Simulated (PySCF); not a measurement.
Species: C2H5SSi (doublet state).
Structure used (GFN2-xTB), in Å, numbered top down from 1:
```xyz
9
C2H5SSi angstrom
C     -1.312   -0.079    0.026
C      0.049    0.538   -0.094
Si     1.593   -0.402    0.025
S      0.198    2.201   -0.318
H     -1.565   -0.235    1.076
H     -1.359   -1.044   -0.477
H     -2.057    0.588   -0.402
H      2.864    0.285   -0.074
H      1.602   -1.845    0.213
```

The species is `CC(=S)[SiH2]` [radical].

Computed with UKS B3LYP, pcH-1 on C H S Si, non-relativistic, mean-field spin-orbit, GIAO (PySCF). Isolated species at its GFN2-xTB geometry, gas phase. GFN2-xTB frequencies show an imaginary mode (33i cm⁻¹), so this geometry is no minimum at that level. Couplings are sensitive to structure, and on GFN2-xTB geometries they can be far from those on DFT ones, by a factor of two or more for some ions and for spin on atoms past the first row.

Output of the driver script. Atoms in this output count from 0.

```
UKS, coarse grid
  cycle   1  E = -766.78864340  |g| = 3.15e-01
  cycle   2  E = -766.29198474  |g| = 7.88e-01
  cycle   3  E = -766.84499609  |g| = 1.51e-01
  cycle   4  E = -766.85724408  |g| = 8.84e-02
  cycle   5  E = -766.86135655  |g| = 4.03e-02
  cycle   6  E = -766.86236027  |g| = 1.16e-02
  cycle   7  E = -766.86257475  |g| = 6.01e-03
  cycle   8  E = -766.86265876  |g| = 1.90e-03
  cycle   9  E = -766.86266516  |g| = 7.55e-04
UKS, final grid
  cycle   1  E = -766.86267866  |g| = 5.68e-04
  cycle   2  E = -766.86267873  |g| = 7.56e-04
  cycle   3  E = -766.86267900  |g| = 2.45e-04
  cycle   4  E = -766.86267906  |g| = 1.18e-04
  cycle   5  E = -766.86267909  |g| = 2.32e-05
  cycle   6  E = -766.86267909  |g| = 5.96e-06
E = -766.86267909 Eh   <S^2> = 0.7702 (exact 0.7500)
g shifts (ppm)      1          2          3
  rmc          -168       -168       -168
  gc             -9         38         37
  oz_so         -12       8213      40681
  total        -188       8084      40551
hyperfine (MHz)  atom isotope    a_iso     a_fc   dipolar eigenvalues
    0   13C      -0.10      -0.10     -0.44      0.04      0.40
    1   13C     -28.83     -28.83    -11.17      4.25      6.93
    2  29Si    -109.30    -109.30   -141.41     70.50     70.91
    3   33S       9.25       9.25    -42.28    -40.94     83.22
    4    1H      -7.98      -7.98     -1.55     -0.36      1.91
    5    1H      -4.46      -4.46     -1.42     -1.12      2.53
    6    1H      -2.79      -2.79     -1.23     -0.71      1.94
    7    1H     -36.47     -36.47     -7.98      2.43      5.55
    8    1H     -33.92     -33.92     -9.34      2.80      6.54
```

The SCF converged. Which of these numbers needs a check, and why?

The largest g shift is +0.041, past the limit of 0.03 at which the run flags a species of elements up to argon. The orbital-Zeeman/spin–orbit term is second order, a sum of spin–orbit matrix elements over excitation energies, so it grows and becomes less reliable as an excited state comes close; a shift of this size calls for a check with another method. The contact and dipolar couplings don't rest on that expansion, but they belong to the state that the SCF found, and a close-lying state with the spin in another orbital would have other couplings; no stability test was run. The run left out the spin–orbit part of the hyperfine coupling.

Where is the spin in this solution (atoms counted from 1)?

The largest Mulliken spin populations are on Si3 (+0.74), S4 (+0.45) and C2 (-0.12). The positive populations add up to 1.19 and the negative ones to -0.19, together 2S = 1. The angles at Si3 add up to 360.0°, so it is planar; its axial dipolar tensor and the negative couplings of its protons fit spin in a p orbital normal to that plane. The unrestricted determinant has ⟨S²⟩ = 0.7702 (exact 0.7500), 2.7 % above the value of a pure doublet state. 

Average a_iso over equivalent nuclei, turn it into first-order splittings with g = 2.0023, and give the multiplets for abundant isotopes (0.05 mT or more).

```
nuclei (from 1)  isotope    I         position  a_iso (MHz)  |a| (mT)      splits into
          H8/H9       1H  1/2  1 bond from Si3        -35.2      1.26    1:2:1 triplet
       H5/H6/H7       1H  1/2  3 bonds from S4         -5.1      0.18  1:3:3:1 quartet
```

Means are taken over nuclei equivalent by connectivity, which assumes that they swap fast. The three 1H nuclei of mean -5.1 MHz run from -8.0 to -2.8 MHz in the frozen geometry. Main spin sites, with 60 % or more of the largest population: Si3, S4; positions count bonds from the nearest.

Time and hardware: the PySCF run behind this (9 atoms in its input) took 18 s of wall time on one thread of Arm Neoverse V1, with a peak memory of 0.64 GiB. The host was shared with other jobs, which can slow a run.
